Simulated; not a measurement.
Q: The mean radii <r> (bohr) of the occupied orbitals of an atom or ion are listed with their occupations. All-electron calculation, Dirac Kohn-Sham, BLYP, spin-unpolarised, spherical densities, finite nucleus; Fermi nuclear charge, rms radius of each element as measured or else 0.836 A^(1/3) + 0.57 fm. Program: a radial shooting solver on a logarithmic mesh with Libxc functionals.

| orbital | occ. | <r> |
|---|---|---|
| 1s1/2 | 2 | 0.01106 |
| 2s1/2 | 2 | 0.04547 |
| 2p1/2 | 2 | 0.03592 |
| 2p3/2 | 4 | 0.04809 |
| 3s1/2 | 2 | 0.1195 |
| 3p1/2 | 2 | 0.1111 |
| 3p3/2 | 4 | 0.1328 |
| 3d3/2 | 4 | 0.1136 |
| 3d5/2 | 6 | 0.1197 |
| 4s1/2 | 2 | 0.2570 |
| 4p1/2 | 2 | 0.2531 |
| 4p3/2 | 4 | 0.2937 |
| 4d3/2 | 4 | 0.2862 |
| 4d5/2 | 6 | 0.2974 |
| 4f5/2 | 6 | 0.2781 |
| 4f7/2 | 8 | 0.2835 |
| 5s1/2 | 2 | 0.5161 |
| 5p1/2 | 2 | 0.5283 |
| 5p3/2 | 4 | 0.6118 |
| 5d3/2 | 4 | 0.6597 |
| 5d5/2 | 6 | 0.6871 |
| 6s1/2 | 2 | 1.113 |
| 6p1/2 | 2 | 1.219 |
| 6p3/2 | 4 | 1.480 |
| 5f5/2 | 6 | 0.8876 |
| 5f7/2 | 8 | 0.9139 |
| 7s1/2 | 1 | 2.784 |
| 6d3/2 | 2 | 2.114 |

Name the element and its charge. Open shells, if any, fill j = l - 1/2 first.

A: Z = 105, dubnium, charge +2: Db2+ in [Rn] 5f14 6d2 7s1. The 1s radius gives Z: for a bare nucleus <r> = (2 gamma + 1)/(2Z) with gamma = sqrt(1 - (Z/c)^2), 0.01088 bohr for Z = 105, and screening makes it slightly larger (0.01106 here). The occupations add up to 103, and the charge is Z minus that.

Cost: the calculation behind this took 0.3 s (wall time) on one thread of Arm Neoverse N1. The host was shared, so the time is rough.
